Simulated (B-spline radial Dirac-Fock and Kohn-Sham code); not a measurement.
Radiative decay of the L1 hole in Cf⁶⁺

System: Cf⁶⁺ in the configuration 1s2 2s2 2p6 3s2 3p6 3d10 4s2 4p6 4d10 4f14 5s2 5p6 5d10 5f6 6s2 6p6.

Input file task.json (cfg lists n, l and occupation; rrms is the nuclear radius in fm):

```json
{"items": [{
  "Z": 98,
  "q": 6,
  "cfg": [[1, 0, 2], [2, 0, 2], [2, 1, 6], [3, 0, 2], [3, 1, 6], [3, 2, 10], [4, 0, 2], [4, 1, 6], [4, 2, 10], [4, 3, 14], [5, 0, 2], [5, 1, 6], [5, 2, 10], [5, 3, 6], [6, 0, 2], [6, 1, 6]],
  "A": 251,
  "rrms": 5.8435,
  "do": ["binding", "quiet", "decay"],
  "holes": ["K", "L1", "L2", "L3", "M1", "M2", "M3", "M4", "M5", "N1", "N2", "N3", "N4", "N5", "N6", "N7"]
}]}
```

Run with: `python xray_run.py task.json out`

The computed values come from a B-spline atomic structure program: independent-particle rates on relativistic LDA orbitals of the hole state (multipoles up to L = 3, Coulomb Auger matrix elements, transition energies from Dirac-Fock).

```tsv
line	multipole	energy (eV)	width (meV)	share (%)
L1-L3	E1	6113.9	267	7.80
Lβ4 (L1-M2)	E1	19663.8	1220	35.8
Lβ3 (L1-M3)	E1	20891.9	895	26.2
L1-M4	E2	21532.2	64.8	1.90
L1-M5	E2	21768.9	96.0	2.81
Lγ2 (L1-N2)	E1	24388.6	337	9.85
Lγ3 (L1-N3)	E1	24721.9	293	8.57
L1-N4	E2	25022.8	11.4	0.335
L1-N5	E2	25082.7	18.5	0.541
L1-O2	E1	25678.6	88.6	2.59
Lγ4 (L1-O3)	E1	25762.7	79.2	2.32
L1-O4	E2	25883.3	2.34	0.0686
L1-O5	E2	25896.1	3.85	0.113
L1-P2	E1	26002.0	18.9	0.554
L1-P3	E1	26019.7	16.7	0.489
```

The listed lines hold 100.0 % of the radiative rate. The radiative width is 3.42 eV in the length form and 3.45 eV in the velocity form; the two differ because the transition energies are not eigenvalue differences of the potential that gave the orbitals.
